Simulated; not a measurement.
Kinetic energies: the exact non-interacting value of the Kohn-Sham orbitals and orbital-free approximations, in hartree. Species: Sr+ [Kr] 5s1; Ac3+ [Rn]; Be [He] 2s2; Tc2+ [Kr] 4d5; B4+ 1s1. Calculated with a radial shooting solver on a logarithmic mesh with Libxc functionals: non-relativistic Kohn-Sham, exchange-only B88, spin-polarised, spherical densities, point nucleus. Every spin shell is full or empty, so the densities are truly spherical. Functionals are evaluated on that one density, not self-consistently.

functional          Sr+     Ac3+       Be     Tc2+      B4+
exact           3131.40  23721.1  14.5664  4204.09  12.4869
Thomas-Fermi     2951.0    22667   13.077   3971.5   11.441
von Weizsacker   1425.5   8101.4   13.633   1837.6   12.487
TF + vW          4376.5    30768   26.709   5809.2   23.928
TF + vW/9        3109.4    23567   14.591   4175.7   12.829
TF + vW/5        3236.1    24287   15.803   4339.0   13.939
LC94             3133.1    23731   14.585   4207.4   12.766
APBEK            3135.4    23736   14.586   4210.0   12.747
revAPBEK         3141.9    23766   14.707   4218.2   12.858
Perdew 92        3109.7    23568   14.594   4176.1   12.831
Thakkar          3116.2    23533   14.621   4182.7   12.791
Pearson          3099.3    23533   13.960   4163.8   12.195
LKT              3799.5    27350   22.486   5060.3   20.300
PG1              3658.6    26547   21.404   4878.7   19.385
DePristo-Kress   3129.4    23677   14.370   4201.5   12.849
Ernzerhof        3119.7    23614   14.897   4188.6   13.318

Time and hardware: 5 timed runs behind this took 0.05 to 0.25 s of wall time each (median 0.17 s), on one thread (processor not recorded).
